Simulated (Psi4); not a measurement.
Level of theory: SAPT0/jun-cc-pVDZ, frozen core (Psi4 1.11).

Psi4 input:

```
molecule {
0 1
F 0.82046503 -0.00000000 -0.00000000
Cl -0.82046503 0.00000000 0.00000000
--
0 1
Se -2.36404529 -2.81380229 2.36155280
H -3.16813316 -2.14593380 3.39573107
H -3.12160090 -4.06248087 2.53196845
units angstrom
symmetry c1
no_reorient
no_com
}
set basis jun-cc-pvdz
set scf_type df
set freeze_core true
energy('sapt0')
```

Part of the output:

```
    SAPT Results
  --------------------------------------------------------------------------------------------------------
    Electrostatics                 -0.92207250 [mEh]      -0.57860923 [kcal/mol]      -2.42090101 [kJ/mol]
      Elst10,r                     -0.92207250 [mEh]      -0.57860923 [kcal/mol]      -2.42090101 [kJ/mol]

    Exchange                        1.40172869 [mEh]       0.87959804 [kcal/mol]       3.68023818 [kJ/mol]
      Exch10                        1.40172869 [mEh]       0.87959804 [kcal/mol]       3.68023818 [kJ/mol]
      Exch10(S^2)                   1.39949937 [mEh]       0.87819911 [kcal/mol]       3.67438509 [kJ/mol]

    Induction                      -0.13473320 [mEh]      -0.08454636 [kcal/mol]      -0.35374198 [kJ/mol]
      Ind20,r                      -0.87667577 [mEh]      -0.55012235 [kcal/mol]      -2.30171192 [kJ/mol]
      Exch-Ind20,r                  0.83244285 [mEh]       0.52236578 [kcal/mol]       2.18557840 [kJ/mol]
      delta HF,r (2)               -0.09050028 [mEh]      -0.05678979 [kcal/mol]      -0.23760846 [kJ/mol]

    Dispersion                     -0.72080581 [mEh]      -0.45231247 [kcal/mol]      -1.89247538 [kJ/mol]
      Disp20                       -0.79820265 [mEh]      -0.50087973 [kcal/mol]      -2.09568078 [kJ/mol]
      Exch-Disp20                   0.07739685 [mEh]       0.04856725 [kcal/mol]       0.20320539 [kJ/mol]
      Disp20 (SS)                  -0.39910133 [mEh]      -0.25043986 [kcal/mol]      -1.04784039 [kJ/mol]
      Disp20 (OS)                  -0.39910133 [mEh]      -0.25043986 [kcal/mol]      -1.04784039 [kJ/mol]
      Exch-Disp20 (SS)              0.03475177 [mEh]       0.02180706 [kcal/mol]       0.09124075 [kJ/mol]
      Exch-Disp20 (OS)              0.04264508 [mEh]       0.02676019 [kcal/mol]       0.11196464 [kJ/mol]

  Total HF                          0.34492299 [mEh]       0.21644245 [kcal/mol]       0.90559520 [kJ/mol]
  Total SAPT0                      -0.37588281 [mEh]      -0.23587003 [kcal/mol]      -0.98688019 [kJ/mol]
```
